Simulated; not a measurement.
Consider the substitution at a C–C bond: `CC(C)(C)C(N)=O` + `[SiH3][SiH2][TeH]` → `C[Te][SiH2][SiH3]` + `CC(C)C(N)=O`.

Calculated with an electronic-structure code (gas phase, PBE0-D4/def2-TZVP geometries, no zero-point term in ΔE). CCSD(T)/CBS adds triple-zeta CCSD(T) − MP2 to the extrapolated MP2 energy (def2 sets, frozen cores). Functionals use def2-TZVPP. B3LYP here is the variant with VWN-RPA as its local correlation; programs differ in this. def2 core potentials past Kr. For Te outer-core shells are correlated without core-valence functions, which leaves a few kJ/mol of doubt a bond. Each species was taken in one conformer, which may not be the lowest.

| level | ΔE (eV) |
| --- | --- |
| B3LYP-D4 | -0.11 |
| SCS-MP2/def2-TZVPP | -0.06 |
| CCSD/def2-TZVPP | -0.02 |
| CCSD/CBS(def2) | -0.07 |

Problem. What does CCSD(T)/CBS give? (Best estimate.)

Solution. The program gave: -0.07 eV. The listed levels differ from it by -0.04, 0.01, 0.05, 0.00 eV.

Largest T1 diagnostic among the species: 0.013.

From PBE to PBE0 (25 % exact exchange), in def2-TZVPP and without D4, ΔE moves by +0.05 eV. In def2-TZVPP, CCSD(T) changes the Hartree–Fock value by +0.06 eV (the triples alone add −0.00 eV) and MP2 changes it by +0.04 eV.

CCSD(T)/CBS has its own doubt, a few kJ/mol and more with outer-core shells, so smaller differences from it don't rank the levels.

Wall times of runs on species here (9 to 18 atoms): PBE0-D4/def2-TZVPP single point (4 runs), 1.9 to 4.6 s each on 2 to 4 threads, plus one NVIDIA H100 GPU for 2 of the runs; PBE0-D4/def2-TZVP vibrational analysis (2 runs), 82 s to 3.1 min each on 2 threads, plus one NVIDIA H100 GPU for one of the runs. They ran on AMD EPYC 7R13 or Arm Neoverse V1. The hosts and some GPUs were shared, and the program was a development build.
